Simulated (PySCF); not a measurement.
A series of related molecules.

All values: CAM-B3LYP/def2-SVPD (PySCF) at GFN2-xTB geometries, gas phase, one conformer each. Core orbitals are frozen in the response; Δα² is half the sum of the squared differences of the principal polarisabilities.

Question: Rank by HOMO energy, highest first.
A. `NCC#CC1[SiH2]CC=1`
B. `O=C(O)C#CC1=CC[SiH2]1`
C. `ClC(Cl)C#CC1=CC[SiH2]1`
D. `C1=C([SiH2]C1)C#CCF`

Answer: A (-7.86 eV), D (-8.07 eV), C (-8.36 eV), B (-8.58 eV).

Question: Rank by dipole moment, lowest first.
A. `[O:1]=[C:2]([OH:3])[C:4]#[C:5][C:6]1=[CH:7][CH2:8][SiH2:9]1` with O1–C2–O3–H 0°
B. `FCC#CC1=CC[SiH2]1`
C. `O=CC#CC1=CC[SiH2]1`
D. `[NH2:1][CH2:2][C:3]#[C:4][C:5]1=[CH:6][CH2:7][SiH2:8]1` with H–N1–C2–C3 -59° and 59°
E. `C(C#N)#CC1[SiH2]CC=1`

Answer: D (1.57 D), B (2.33 D), A (3.37 D), C (4.82 D), E (6.38 D).

Question: Rank by mean static polarisability, lowest first.
A. `C(#CC1[SiH2]CC=1)C(Cl)Cl`
B. `C#CC#CC1=CC[SiH2]1`
C. `O=C(O)C#CC1=CC[SiH2]1`
D. `O=CC#CC1=CC[SiH2]1`
E. `NCC#CC1=CC[SiH2]1`
F. `FCC#CC1=CC[SiH2]1`

Answer: F (15.08 Å³), D (15.86 Å³), E (16.36 Å³), C (16.58 Å³), B (18.15 Å³), A (19.80 Å³).

All values together:

| SMILES | formula | μ (D) | HOMO (eV) | LUMO (eV) | α (Å³) | Δα (Å³) | electrons | α per electron (Å³) |
| --- | --- | --- | --- | --- | --- | --- | --- | --- |
| N#CC#CC1=CC[SiH2]1 | C6H5NSi | 6.38 | -8.65 | -1.08 | 16.46 | 16.32 | 62 | 0.265 |
| FCC#CC1=CC[SiH2]1 | C6H7FSi | 2.33 | -8.07 | 0.15 | 15.08 | 10.50 | 66 | 0.228 |
| C#CC#CC1=CC[SiH2]1 | C7H6Si | 1.63 | -7.81 | -0.50 | 18.15 | 19.45 | 62 | 0.293 |
| ClC(Cl)C#CC1=CC[SiH2]1 | C6H6Cl2Si | 3.30 | -8.36 | -0.51 | 19.80 | 12.58 | 90 | 0.220 |
| O=C(O)C#CC1=CC[SiH2]1 | C6H6O2Si | 3.37 | -8.58 | -0.96 | 16.58 | 13.63 | 72 | 0.230 |
| O=CC#CC1=CC[SiH2]1 | C6H6OSi | 4.82 | -8.53 | -0.90 | 15.86 | 12.86 | 64 | 0.248 |
| NCC#CC1=CC[SiH2]1 | C6H9NSi | 1.57 | -7.86 | 0.34 | 16.36 | 10.79 | 66 | 0.248 |

Conformers: `[O:1]=[C:2]([OH:3])[C:4]#[C:5][C:6]1=[CH:7][CH2:8][SiH2:9]1` with O1–C2–O3–H 0°; `[NH2:1][CH2:2][C:3]#[C:4][C:5]1=[CH:6][CH2:7][SiH2:8]1` with H–N1–C2–C3 -59° and 59°.

Q: How closely does the mean polarisability follow the number of electrons in this set?

A: The correlation coefficient is 0.71; α per electron runs from 0.220 to 0.293 Å³.

Timing: 7 timed runs behind this (TDDFT CAM-B3LYP/def2-SVPD; inputs of 13 to 17 atoms) took 70 s to 1.9 min of wall time each (median 82 s), on one thread of Arm Neoverse N1 or Arm Neoverse V2. The hosts were shared, so the times are rough.
